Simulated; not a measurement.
Results of a calculation; reference values are marked as such.
Species: the rutherfordium ion Rf+. Configuration: [Rn] 5f14 6d1 7s2.

Level of theory: non-relativistic Kohn-Sham, PBE, spin-polarised, spherical densities, point nucleus; open shells are filled with parallel spins first (spin-orbit coupling, left out, can overturn this in heavy ions); relativity is left out, which matters for an element this heavy (a radial shooting solver on a logarithmic mesh with Libxc functionals).

Energy parts (eV):
total: -934476.37
kinetic: 934310.75
electron-nucleus: -2216662.38
Hartree: 362376.45
exchange-correlation: -14501.19

Orbitals (lengths in bohr, moments of r in powers of bohr; r(max) is where P^2 peaks; r(90%) holds 90 % of the orbital's charge):
orbital  occ.  eigenvalue (eV)    r(max)      <r>  r(90%)
1s up       1        -129593.9  0.009651  0.01453  0.0258
1s down     1        -129593.9  0.009651  0.01453  0.0258
2s up       1        -23045.56   0.05204  0.06052  0.0926
2s down     1        -23045.54   0.05204  0.06052  0.0926
2p up       3        -22389.64   0.04021  0.05096  0.0821
2p down     3        -22389.62   0.04021  0.05096  0.0821
3s up       1        -6047.368    0.1396   0.1493   0.217
3s down     1        -6047.363    0.1396   0.1493   0.217
3p up       3        -5717.504    0.1304   0.1411   0.209
3p down     3        -5717.499    0.1304   0.1411   0.209
3d up       5        -5101.003    0.1011   0.1217   0.187
3d down     5        -5100.991    0.1011   0.1217   0.187
4s up       1        -1627.976    0.2996   0.3117   0.442
4s down     1        -1627.964    0.2996   0.3117   0.442
4p up       3        -1468.956    0.2953   0.3092   0.443
4p down     3        -1468.943    0.2953   0.3092   0.443
4d up       5        -1170.653    0.2813   0.3015   0.442
4d down     5        -1170.637    0.2813   0.3015   0.442
4f up       7        -752.0098    0.2331   0.2813   0.428
4f down     7        -751.9948    0.2331   0.2813   0.428
5s up       1        -368.9594    0.5966   0.6231   0.876
5s down     1        -368.9315    0.5967   0.6231   0.876
5p up       3        -302.5057    0.6090   0.6425   0.910
5p down     3        -302.4789    0.6090   0.6425   0.910
5d up       5        -183.4806    0.6374   0.6931    1.00
5d down     5        -183.4510    0.6374   0.6931    1.00
5f up       7         -38.9133    0.7159   0.8817    1.37
5f down     7         -38.8155    0.7158   0.8798    1.36
6s up       1         -57.9438     1.271    1.399    1.99
6s down     1         -57.5189     1.268    1.396    1.98
6p up       3         -39.0982     1.380    1.560    2.25
6p down     3         -38.5825     1.377    1.556    2.24
6d up       1         -12.4889     1.793    2.249    3.44
6d down     0         -11.8893     1.789    2.268    3.48
7s up       1         -10.2853     3.217    3.602    5.16
7s down     1          -9.9713     3.253    3.649    5.23

The highest occupied level is 7s down at -9.971 eV. The configuration is held as typed, so some empty levels lie below it. Spin moment in Bohr magnetons: 1. The electron density at the nucleus is 8.153e+05 e/bohr^3. Summed over all electrons, <r^2> = 81.49 bohr^2, which gives a Langevin (diamagnetic) susceptibility term of -64.5 x 10^-6 cm^3/mol. The spin density at the nucleus is -0.252 e/bohr^3 (1s -0.003, 2s -0.019, 3s -0.024, 4s 0.003, 5s 0.072, 6s -1.106, 7s 0.824).

Run time: the run behind this took 0.31 s of wall time on one thread (processor not recorded).
